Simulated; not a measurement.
# Nudged elastic band run: CH4CdO

input.yaml

```yaml
crystal:
  periodic: [false, false, false]
  atoms:
    - { symbol: C, position_ang: [-1.13393, 0.700517, -0.305026] }
    - { symbol: Cd, position_ang: [0.530378, -0.4379, 0.251685] }
    - { symbol: O, position_ang: [2.035463, -1.573892, 0.859709] }
    - { symbol: H, position_ang: [-1.960039, 0.052126, -0.590034] }
    - { symbol: H, position_ang: [-0.88869, 1.339187, -1.151387] }
    - { symbol: H, position_ang: [-1.457199, 1.330799, 0.520979] }
    - { symbol: H, position_ang: [2.874028, -1.410847, 0.414073] }
basis:
  gaussian: { orbitals: def2-mTZVP }
hamiltonian:
  xc: cam_b3lyp
  dispersion: d4
neb:
  order_check: false
  images: 7
  f_tol: 0.03
  max_iterations: 60
  initial_path: linear
  final_atoms:
    - { symbol: C, position_ang: [-1.13705043, 0.698432, -0.30133473] }
    - { symbol: Cd, position_ang: [0.65363498, -0.32767876, 0.0464365] }
    - { symbol: O, position_ang: [2.390507, -1.25506227, 0.26857112] }
    - { symbol: H, position_ang: [-1.94383786, -0.0036509, -0.50177288] }
    - { symbol: H, position_ang: [-1.03498263, 1.3615989, -1.15811788] }
    - { symbol: H, position_ang: [-1.40543437, 1.29598631, 0.56758925] }
    - { symbol: H, position_ang: [2.47717431, -1.76963528, 1.07862761] }
```

Command:

```bash
$ dft run input.yaml --threads 2 --pin off --max-ram 3072MiB --backend cpu --events-out ev --progress --plain --runs-dir out
```

Output, in part (warnings, iteration lines, the closing report on the highest movable image, with atoms numbered from 0):

```
NEB end point (image 0): max|allowed force component| = 1.179e-2 eV/Å (the criterion of neb.relax_end_points is 1.000e-2)
NEB end point (image 8): max|allowed force component| = 6.710e-3 eV/Å (the criterion of neb.relax_end_points is 1.000e-2)
NEB iter   1: max|band force component| = 1.239e2 eV/Å  barrier→ = 17.1204 eV  barrier← = 17.1204 eV  Δτ_max = 0.2000 Å  (234 SCF iters)
NEB iter   2: max|band force component| = 7.292e1 eV/Å  barrier→ = 10.5759 eV  barrier← = 10.5760 eV  Δτ_max = 0.2000 Å  (231 SCF iters)
NEB iter   3: max|band force component| = 2.510e1 eV/Å  barrier→ = 2.7788 eV  barrier← = 2.7788 eV  Δτ_max = 0.1778 Å  (221 SCF iters)
NEB iter   4: max|band force component| = 1.394e1 eV/Å  barrier→ = 1.0885 eV  barrier← = 1.0886 eV  Δτ_max = 0.1831 Å  (220 SCF iters)
NEB iter   5: max|band force component| = 5.313e0 eV/Å  barrier→ = 0.3006 eV  barrier← = 0.3006 eV  Δτ_max = 0.1906 Å  (223 SCF iters)
NEB iter   6: max|band force component| = 2.510e0 eV/Å  barrier→ = 0.1411 eV  barrier← = 0.1412 eV  Δτ_max = 0.1936 Å  (220 SCF iters)
NEB iter   7: max|band force component| = 1.826e0 eV/Å  barrier→ = 0.3481 eV  barrier← = 0.3482 eV  Δτ_max = 0.2000 Å  (220 SCF iters)
NEB iter   8: max|band force component| = 1.052e1 eV/Å  barrier→ = 2.5910 eV  barrier← = 2.5911 eV  Δτ_max = 0.1000 Å  (221 SCF iters)
NEB iter   9: max|band force component| = 5.665e0 eV/Å  barrier→ = 0.8654 eV  barrier← = 0.8654 eV  Δτ_max = 0.1917 Å  (219 SCF iters)
NEB iter  10: max|band force component| = 1.693e0 eV/Å  barrier→ = 0.1667 eV  barrier← = 0.1667 eV  Δτ_max = 0.0971 Å  (221 SCF iters)
NEB iter  11: max|band force component| = 6.150e-1 eV/Å  barrier→ = 0.0358 eV  barrier← = 0.0358 eV  Δτ_max = 0.0498 Å  (213 SCF iters)
NEB iter  12: max|band force component| = 2.198e-1 eV/Å  barrier→ = 0.0030 eV  barrier← = 0.0031 eV  CI = image 5  Δτ_max = 0.0404 Å  (218 SCF iters)
NEB iter  13: max|band force component| = 6.301e-2 eV/Å  barrier→ = 0.0004 eV  barrier← = 0.0005 eV  CI = image 5  Δτ_max = 0.0401 Å  (223 SCF iters)
NEB iter  14: max|band force component| = 3.299e-2 eV/Å  barrier→ = 0.0001 eV  barrier← = 0.0002 eV  CI = image 5  Δτ_max = 0.0285 Å  (217 SCF iters)
NEB iter  15: max|band force component| = 1.037e-2 eV/Å  barrier→ = 0.0000 eV  barrier← = 0.0001 eV  CI = image 5  Δτ_max = 0.0000 Å  (405 SCF iters)
Total energy: -7713.36030855 eV, -283.4607630357 hartree
Atom 0 at    -1.166881     0.672872    -0.243227 Å, force     0.006462    -0.010372    -0.009828 eV/Å
Atom 1 at     0.588115    -0.435295     0.028641 Å, force    -0.000618     0.000966    -0.000424 eV/Å
Atom 2 at     2.214606    -1.555364     0.191057 Å, force    -0.000997     0.000137    -0.000366 eV/Å
Atom 3 at    -2.014075     0.007920    -0.399947 Å, force     0.004054     0.004959     0.002671 eV/Å
Atom 4 at    -1.073768     1.325901    -1.108772 Å, force    -0.000651    -0.002401     0.007907 eV/Å
Atom 5 at    -1.365579     1.285343     0.633830 Å, force    -0.003076     0.003910     0.001416 eV/Å
Atom 6 at     2.817593    -1.301388     0.898417 Å, force    -0.005174     0.002801    -0.001375 eV/Å
Dipole moment:    -0.237833     0.351983     0.158764 e Å
```

The run converged. The highest image is an end point: on this band no image between the ends rises above it.

Final band:

```json
{"image": "0", "path coordinate (Å)": "0.00", "energy (eV)": "0.000"}
{"image": "1", "path coordinate (Å)": "0.20", "energy (eV)": "0.000"}
{"image": "2", "path coordinate (Å)": "0.39", "energy (eV)": "0.000"}
{"image": "3", "path coordinate (Å)": "0.59", "energy (eV)": "0.000"}
{"image": "4", "path coordinate (Å)": "0.79", "energy (eV)": "0.000"}
{"image": "5", "path coordinate (Å)": "0.98", "energy (eV)": "0.000"}
{"image": "6", "path coordinate (Å)": "1.20", "energy (eV)": "0.000"}
{"image": "7", "path coordinate (Å)": "1.42", "energy (eV)": "0.000"}
{"image": "8", "path coordinate (Å)": "1.64", "energy (eV)": "0.000"}
```

The run took 3.6 min on 2 threads of Arm Neoverse V2 (shared host), peak memory 0.2 GiB.
